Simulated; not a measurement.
The numbers below are computed, except where a source is named.
Species: Bi75+. Configuration: [He] 2s2 2p4 (the NIST ground configuration).

Code: a radial shooting solver on a logarithmic mesh with Libxc functionals. Model: scalar-relativistic Kohn-Sham, r2SCAN, spin-polarised, spherical densities, finite nucleus; open shells are filled with parallel spins first (spin-orbit coupling, left out, can overturn this in heavy ions); meta-GGA in the generalised Kohn-Sham scheme; Fermi nuclear charge, rms radius 5.5211 fm.

Energy parts (Ry):
part                       energy
total                 -25500.5650
kinetic                30499.8065
electron-nucleus      -57013.7679
Hartree                 1275.5614
exchange-correlation    -262.1650

Orbitals (lengths in bohr, moments of r in powers of bohr; r(max) is where P^2 peaks):
orbital  occ.  eigenvalue (Ry)    r(max)
1s up       1        -7267.412  0.009654
1s down     1        -7263.426  0.009651
2s up       1        -1745.123   0.05542
2s down     1        -1739.439   0.05547
2p up       3        -1578.501   0.04599
2p down     1        -1571.528   0.04606

The highest occupied level is 2p down at -21382 eV. The electron density at the nucleus is 3.12e+06 e/bohr^3 (large components only). The spin density at the nucleus is -312 e/bohr^3 (1s -1255, 2s 943).

Timing: the run behind this took 0.08 s of wall time on one thread (processor not recorded).
